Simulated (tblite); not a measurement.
Compound: C₆H₁₁FSSi.
SMILES with atom numbers: `[CH3:1][C@@H:2]1[C@H:3]([F:4])[C@@:5]12[SiH2:6][CH2:7][CH2:8][S:9]2` (hydrogens: H10, H11, H12 on C1; H13 on C2; H14 on C3; H15, H16 on Si6; H17, H18 on C7; H19, H20 on C8)

Computed with GFN2-xTB (tblite), gas phase: L-BFGS steps from a force-field or distance-geometry start until the largest atomic force falls under 0.01 eV/Å.

Step 88: E = -765.5014 eV
```
atom  x, y, z in Å  |  force x, y, z in eV/Å
C1     -2.4029    0.8746    0.9368    0.113  -0.040   0.032
C2     -1.6587    0.3588   -0.2729   -0.080  -0.025  -0.053
C3     -1.4998   -1.1128   -0.4925   -0.081  -0.004   0.003
F4     -1.9901   -1.9618    0.4519   -0.015  -0.048  -0.002
C5     -0.2882   -0.2906   -0.1750   -0.040   0.108  -0.031
Si6     1.0795   -0.0086   -1.4621   -0.048  -0.036  -0.015
C7      2.5311   -0.3094   -0.2754    0.030   0.001  -0.038
C8      2.0619    0.1882    1.0827    0.055   0.071  -0.100
S9      0.4418   -0.5426    1.4678   -0.048  -0.024   0.081
H10    -2.0413    0.3698    1.8313   -0.032   0.012  -0.008
H11    -2.2464    1.9497    1.0542   -0.025  -0.162  -0.046
H12    -3.4723    0.6757    0.8416    0.120   0.056  -0.034
H13    -1.8411    0.9292   -1.1767    0.044   0.083  -0.036
H14    -1.6187   -1.5539   -1.4778   -0.023   0.012   0.035
H15     1.0479    1.3758   -1.9367   -0.045   0.055   0.023
H16     1.0120   -0.9362   -2.5891   -0.023  -0.053   0.053
H17     3.4445    0.2051   -0.5681    0.025  -0.009   0.021
H18     2.7568   -1.3745   -0.2113    0.037   0.006   0.004
H19     1.9510    1.2736    1.0754    0.008   0.018   0.062
H20     2.7281   -0.0993    1.8929    0.029  -0.021   0.051
```

Step 89: E = -765.5023 eV
```
atom  x, y, z in Å  |  force x, y, z in eV/Å
C1     -2.3730    0.8821    0.9552    0.046  -0.019  -0.014
C2     -1.6484    0.3635   -0.2663   -0.028  -0.047  -0.044
C3     -1.5206   -1.1079   -0.5128   -0.056   0.038   0.049
F4     -2.0193   -1.9657    0.4189   -0.036  -0.044   0.025
C5     -0.2885   -0.3184   -0.1847   -0.138   0.046   0.017
Si6     1.0818   -0.0454   -1.4700    0.022  -0.003   0.003
C7      2.5363   -0.2877   -0.2692    0.038   0.003  -0.045
C8      2.0341    0.1944    1.0838   -0.013   0.051  -0.001
S9      0.4429   -0.6255    1.4543    0.071   0.130  -0.093
H10    -2.0245    0.3542    1.8396   -0.019  -0.016   0.024
H11    -2.1864    1.9511    1.0900   -0.011  -0.180  -0.063
H12    -3.4511    0.7209    0.8624    0.186   0.036  -0.039
H13    -1.8209    0.9531   -1.1611    0.061   0.056  -0.004
H14    -1.6580   -1.5333   -1.5024    0.000   0.042   0.014
H15     1.0311    1.3293   -1.9733   -0.055   0.043   0.020
H16     1.0498   -0.9957   -2.5792   -0.036  -0.056   0.058
H17     3.4308    0.2667   -0.5546   -0.024  -0.046   0.028
H18     2.8072   -1.3449   -0.2041    0.013   0.101   0.022
H19     1.8599    1.2766    1.0690    0.047  -0.163   0.077
H20     2.7117   -0.0568    1.9016   -0.067   0.026  -0.036
```

**Question.** Estimate the geometry and energy of step 90. (The exact step hangs on the optimiser's Hessian estimate; all steps are aligned on step 89, rigid shifts and turns removed.)

**Answer.** E = -765.5061 eV, largest force 0.100 eV/Å
```
atom  x, y, z in Å  |  force x, y, z in eV/Å
C1     -2.3843    0.8766    0.9463    0.000  -0.024  -0.061
C2     -1.6566    0.3593   -0.2718   -0.027   0.019  -0.026
C3     -1.5096   -1.1101   -0.5032   -0.055  -0.017   0.046
F4     -1.9971   -1.9674    0.4340   -0.046  -0.047   0.050
C5     -0.2897   -0.3001   -0.1811   -0.072   0.024   0.024
Si6     1.0784   -0.0287   -1.4664    0.004   0.019   0.013
C7      2.5321   -0.2963   -0.2739    0.010  -0.002  -0.032
C8      2.0488    0.1922    1.0811   -0.002  -0.026   0.015
S9      0.4423   -0.5799    1.4618   -0.032   0.035  -0.040
H10    -2.0417    0.3542    1.8334    0.019  -0.058   0.069
H11    -2.2049    1.9432    1.0769    0.033  -0.049  -0.036
H12    -3.4593    0.7159    0.8484    0.091   0.003  -0.042
H13    -1.8318    0.9422   -1.1703    0.034   0.054  -0.010
H14    -1.6395   -1.5463   -1.4871   -0.002   0.021  -0.046
H15     1.0368    1.3514   -1.9518   -0.049   0.061   0.002
H16     1.0335   -0.9713   -2.5783   -0.036  -0.078   0.014
H17     3.4331    0.2393   -0.5613    0.066   0.016  -0.009
H18     2.7836   -1.3552   -0.2106    0.033  -0.005   0.019
H19     1.9041    1.2726    1.0727    0.034   0.034   0.066
H20     2.7166   -0.0811    1.8980   -0.002   0.019  -0.015
```

The energy changes by -0.0038 eV. The first-order estimate −F·Δx gives -0.0076 eV and the mean of the old and new forces, exact on a quadratic surface, -0.0040 eV. The step makes an angle of 82° with the force vector and moves no atom by more than 0.046 Å.

What follows is the cost of the whole relaxation. On an Arm Neoverse N1 with one thread, no GPU, shared host with 64 logical CPUs at a one-minute load of 56, this took 2.2 s of wall time.
